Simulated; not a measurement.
Results of a calculation; reference values are marked as such.
Es V, 95 electrons, occupied as [Rn] 5f9 (the NIST ground configuration).

Code: a radial shooting solver on a logarithmic mesh with Libxc functionals. Model: Dirac Kohn-Sham, LDA (Slater exchange, Perdew-Wang correlation), spin-unpolarised, spherical densities, finite nucleus; open shells are shared between the two j in proportion to 2j + 1; Fermi nuclear charge, rms radius 5.85 fm (estimated from 0.836 A^(1/3) + 0.57 fm).

Energy parts (eV):
| part | energy |
|---|---|
| total | -923823.54 |
| kinetic | 1180218.44 |
| electron-nucleus | -2426211.74 |
| Hartree | 336636.74 |
| exchange-correlation | -14466.99 |

Orbitals (lengths in bohr, moments of r in powers of bohr; <r^-3> diverges for s and p1/2; r(90%) holds 90 % of the orbital's charge):
| orbital | occ. | eigenvalue (eV) | <r^2> | <r> | r(90%) | <r^-3> |
|---|---|---|---|---|---|---|
| 1s1/2 | 2 | -138535.8 | 0.0002118 | 0.01221 | 0.0228 | - |
| 2s1/2 | 2 | -26663.63 | 0.003079 | 0.05035 | 0.0802 | - |
| 2p1/2 | 2 | -25824.70 | 0.002078 | 0.04026 | 0.0689 | - |
| 2p3/2 | 4 | -20281.65 | 0.003234 | 0.05149 | 0.0838 | 46260 |
| 3s1/2 | 2 | -6920.109 | 0.01999 | 0.1316 | 0.195 | - |
| 3p1/2 | 2 | -6526.683 | 0.01777 | 0.1229 | 0.187 | - |
| 3p3/2 | 4 | -5225.282 | 0.02381 | 0.1430 | 0.214 | 11850 |
| 3d3/2 | 4 | -4600.748 | 0.01769 | 0.1227 | 0.191 | 2126 |
| 3d5/2 | 6 | -4348.525 | 0.01927 | 0.1285 | 0.198 | 1562 |
| 4s1/2 | 2 | -1869.691 | 0.09130 | 0.2841 | 0.407 | - |
| 4p1/2 | 2 | -1686.501 | 0.09004 | 0.2809 | 0.408 | - |
| 4p3/2 | 4 | -1334.548 | 0.1160 | 0.3195 | 0.461 | 3256 |
| 4d3/2 | 4 | -1043.434 | 0.1131 | 0.3134 | 0.464 | 557.6 |
| 4d5/2 | 6 | -980.5739 | 0.1211 | 0.3245 | 0.479 | 397.2 |
| 4f5/2 | 6 | -596.6332 | 0.1101 | 0.3076 | 0.473 | 102.6 |
| 4f7/2 | 8 | -579.2785 | 0.1137 | 0.3129 | 0.480 | 94.98 |
| 5s1/2 | 2 | -464.7835 | 0.3737 | 0.5779 | 0.815 | - |
| 5p1/2 | 2 | -389.1880 | 0.3982 | 0.5953 | 0.846 | - |
| 5p3/2 | 4 | -298.0428 | 0.5133 | 0.6761 | 0.961 | 838.8 |
| 5d3/2 | 4 | -186.8187 | 0.6205 | 0.7393 | 1.07 | 123.2 |
| 5d5/2 | 6 | -173.2183 | 0.6673 | 0.7667 | 1.11 | 86.12 |
| 6s1/2 | 2 | -102.3335 | 1.739 | 1.249 | 1.77 | - |
| 6p1/2 | 2 | -78.9269 | 2.100 | 1.370 | 1.96 | - |
| 6p3/2 | 4 | -63.0480 | 2.828 | 1.591 | 2.27 | 140.0 |
| 5f5/2 | 3.85714 | -51.2817 | 1.290 | 1.040 | 1.63 | 12.58 |
| 5f7/2 | 5.14286 | -49.2506 | 1.357 | 1.067 | 1.67 | 11.36 |

The highest occupied level is 5f7/2 at -49.251 eV. For comparison, the ionisation energy in NIST's Atomic Spectra Database is 54 eV (theoretical). In exact Kohn-Sham theory the highest level is minus the ionisation energy, but local and semilocal functionals leave it too shallow, through self-interaction and a potential that decays too fast; potentials with the right tail come closer. The density falls to 0.001 e/bohr^3 at r = 3.20 bohr. The electron density at the nucleus is 1.115e+07 e/bohr^3. Summed over all electrons, <r^2> = 44.99 bohr^2, which gives a Langevin (diamagnetic) susceptibility term of -35.6 x 10^-6 cm^3/mol.

Beside tabulated values, note that spin-unpolarised runs miss the spin-polarisation part of the exchange energy of open shells.

Timing: the calculation behind this took 0.25 s on one thread (processor not recorded).
